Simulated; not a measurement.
Reactions of C2H5FGe (`[F][GeH]1[CH2][CH2]1`).

Isolated molecules relaxed with PBE0-D4/def2-TZVP; ΔE leaves out vibrations. CBS: MP2 limit from def2 TZ/QZ plus the TZ coupled-cluster correction, frozen cores. This one scheme is used for every species, atoms too. DFT in def2-TZVPP. B3LYP here is the variant with VWN-RPA as its local correlation; programs differ in this. No spin–orbit coupling; open shells (•) take unrestricted orbitals. Spin–orbit coupling would lower the free atoms: a little for C, F; clearly for Ge. Bonds to Ge are less sure, by a few kJ/mol each and by 10 to 20 or more in all where they break to atoms, as the def2 sets lack core-valence functions. Scalar relativity is left out up to krypton. One conformer a species, not always the lowest.

| reaction | HF/CBS(def2) (kJ/mol) | B3LYP-D4 (kJ/mol) |
| --- | --- | --- |
| `[F][GeH]1[CH2][CH2]1` → 2 C• + F• + Ge• + 5 H• | 2330 | 3197 |
| `[F][GeH]1[CH2][CH2]1` + H₂ → `[CH2]1[CH2][GeH2]1` + H–F | 24 | 23 |
| `[F][GeH]1[CH2][CH2]1` + CH₄ → `[CH3][GeH]1[CH2][CH2]1` + H–F | 85 | 66 |
| `[F][GeH]1[CH2][CH2]1` + ethylene → `C=[CH][GeH]1[CH2][CH2]1` + H–F | 85 | 57 |

(1) Give the CCSD(T)/CBS values in the same order. (Estimate.)

Largest T1 diagnostic: 0.011, for `[F][GeH]1[CH2][CH2]1`.

## Answers

(1) The program gave: 3229, 13, 51, 44 kJ/mol.

Wall-clock times of runs on species here: PBE0-D4/def2-TZVP relaxation (8 runs), 0.15 to 25 s each. They ran on 2 to 4 threads of various AMD EPYC, Arm Neoverse and Intel Xeon processors (where recorded), plus one NVIDIA H100 GPU for one of the runs. Some shared hosts and GPUs; development build.
